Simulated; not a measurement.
All-electron atom: Hg IV in [Xe] 4f14 5d8.5 5f0.5 (fractional occupations, a model configuration). Calculated with a radial shooting solver on a logarithmic mesh with Libxc functionals: Dirac Kohn-Sham, PBE, spin-unpolarised, spherical densities, finite nucleus; open shells fill j = l - 1/2 first; Fermi nuclear charge, rms radius 5.4648 fm.

Unscreened Slater integrals over Kohn-Sham orbitals (eV). Large and small components are both included. Empty in this configuration: 5f7/2.

integral,value
"F0(5f5/2,5f5/2)",6.2723
"F2(5f5/2,5f5/2)",3.1925
"F4(5f5/2,5f5/2)",2.0579
"F0(5f5/2,5d5/2)",8.1274
"F2(5f5/2,5d5/2)",2.1513
"F4(5f5/2,5d5/2)",1.0526
"G1(5f5/2,5d5/2)",1.6362
"G3(5f5/2,5d5/2)",0.96463
"G5(5f5/2,5d5/2)",0.66968
"F0(5f5/2,5d3/2)",8.1447
"F2(5f5/2,5d3/2)",2.0744
"G1(5f5/2,5d3/2)",1.5211
"G3(5f5/2,5d3/2)",0.89770
"F0(5f5/2,5p3/2)",8.2456
"F2(5f5/2,5p3/2)",1.5204
"G2(5f5/2,5p3/2)",0.55714
"G4(5f5/2,5p3/2)",0.37055
"F0(5f5/2,5f7/2)",6.2573
"F2(5f5/2,5f7/2)",3.1885
"F4(5f5/2,5f7/2)",2.0562
"G2(5f5/2,5f7/2)",3.1883
"G4(5f5/2,5f7/2)",2.0560
"G6(5f5/2,5f7/2)",1.4969
"F0(5d5/2,5d5/2)",17.748
"F2(5d5/2,5d5/2)",9.3015
"F4(5d5/2,5d5/2)",6.2021
"F0(5d5/2,5d3/2)",18.018
"F2(5d5/2,5d3/2)",9.4360
"G2(5d5/2,5d3/2)",9.4225
"G4(5d5/2,5d3/2)",6.2857
"F0(5d5/2,5p3/2)",19.865
"F2(5d5/2,5p3/2)",10.043
"G1(5d5/2,5p3/2)",12.275
"G3(5d5/2,5p3/2)",7.6284
"F0(5d5/2,5f7/2)",8.0817
"F2(5d5/2,5f7/2)",2.1188
"F4(5d5/2,5f7/2)",1.0309
"G1(5d5/2,5f7/2)",1.5896
"G3(5d5/2,5f7/2)",0.93797
"G5(5d5/2,5f7/2)",0.65147
"F0(5d3/2,5d3/2)",18.303
"F2(5d3/2,5d3/2)",9.5937
"F0(5d3/2,5p3/2)",20.266
"F2(5d3/2,5p3/2)",10.371
"G1(5d3/2,5p3/2)",12.864
"G3(5d3/2,5p3/2)",7.9956
"F0(5d3/2,5f7/2)",8.0985
"F2(5d3/2,5f7/2)",2.0421
"G3(5d3/2,5f7/2)",0.87130
"G5(5d3/2,5f7/2)",0.60563
"F0(5p3/2,5p3/2)",23.127
"F2(5p3/2,5p3/2)",12.481
"F0(5p3/2,5f7/2)",8.1961
"F2(5p3/2,5f7/2)",1.4911
"G2(5p3/2,5f7/2)",0.53264
"G4(5p3/2,5f7/2)",0.35466
"F0(5f7/2,5f7/2)",6.2424
"F2(5f7/2,5f7/2)",3.1848
"F4(5f7/2,5f7/2)",2.0547
"F6(5f7/2,5f7/2)",1.4962

Timing: the run behind this needed 0.16 s (wall time) on one thread of Arm Neoverse V2. The host was shared with other jobs.
